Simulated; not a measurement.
Cost against result

The pair of Cl⁻ (SMILES [Cl-], atom 1) and C$_{3}$H$_{6}$ (SMILES C1CC1, atoms 2–10), both closed shells, in one local arrangement (a lower one may exist), relaxed at PBE0-D4/def2-TZVPD:

```json
{"atom": "Cl1", "x (Å)": "-0.9132", "y (Å)": "0.8525", "z (Å)": "-2.8741"}
{"atom": "C2", "x (Å)": "0.0564", "y (Å)": "0.7258", "z (Å)": "0.5882"}
{"atom": "C3", "x (Å)": "0.8432", "y (Å)": "-0.4052", "z (Å)": "0.0014"}
{"atom": "C4", "x (Å)": "-0.5863", "y (Å)": "-0.6131", "z (Å)": "0.3963"}
{"atom": "H5", "x (Å)": "0.2890", "y (Å)": "1.0456", "z (Å)": "1.5991"}
{"atom": "H6", "x (Å)": "-0.2482", "y (Å)": "1.4982", "z (Å)": "-0.1089"}
{"atom": "H7", "x (Å)": "1.6175", "y (Å)": "-0.8639", "z (Å)": "0.6084"}
{"atom": "H8", "x (Å)": "1.0325", "y (Å)": "-0.3433", "z (Å)": "-1.0643"}
{"atom": "H9", "x (Å)": "-1.2950", "y (Å)": "-0.6821", "z (Å)": "-0.4212"}
{"atom": "H10", "x (Å)": "-0.7959", "y (Å)": "-1.2149", "z (Å)": "1.2750"}
```

Interaction energies are counterpoise-corrected; the time is that of the whole pair.

Computed with an electronic-structure code (basis: as named in each row); correlated methods freeze the cores. B3LYP uses VWN-RPA correlation. Extrapolation: Hartree–Fock as exp(−7.88 √X), correlation as X^−2.97.

Times are rough, for one single point on 4 threads of a shared host (Arm Neoverse V1).

The estimate by CCSD(T) at an estimated basis limit (MP2 extrapolated from triple and quadruple zeta, plus CCSD(T) − MP2 in triple zeta) is -30.4 kJ/mol.

```tsv
method	basis	time (s)	interaction energy (kJ/mol)	method less estimate
HF	STO-3G	under 1	-6.9	23.5
PBE-D4	STO-3G	under 1	-22.0	8.3
SPW92	def2-SVP	under 1	-44.8	-14.4
B3LYP-D4	6-31G	under 1	-31.0	-0.6
PBE-D4	def2-SVP	under 1	-36.3	-5.9
PBE0-D4	def2-SVP	under 1	-33.6	-3.2
PBE-D4	def2-TZVPPD	2	-32.8	-2.4
revPBE-D4	def2-TZVPPD	2	-34.4	-4.0
CCSD(T)	def2-SVP	2	-19.9	10.4
BLYP-D4	def2-TZVPPD	3	-31.4	-1.1
wB97M-V	def2-SVP	3	-29.9	0.5
PBE0-D4	def2-TZVPPD	3	-31.2	-0.9
B3LYP-D4	def2-TZVPPD	3	-30.7	-0.4
HSE06-D4	def2-TZVPPD	3	-31.1	-0.7
r2SCAN-D4	def2-TZVPPD	5	-30.6	-0.3
B2PLYP	def2-TZVPPD	7	-23.9	6.4
wB97X-V	def2-TZVPPD	8	-29.3	1.1
wB97M-V	def2-TZVPPD	10	-30.1	0.3
B97M-V	def2-TZVPPD	10	-30.8	-0.5
MP2	def2-QZVPPD	27	-30.5	-0.1
CCSD(T)	def2-TZVPPD	150	-27.8	2.6
```

No T1 diagnostic of these runs exceeds 0.009.
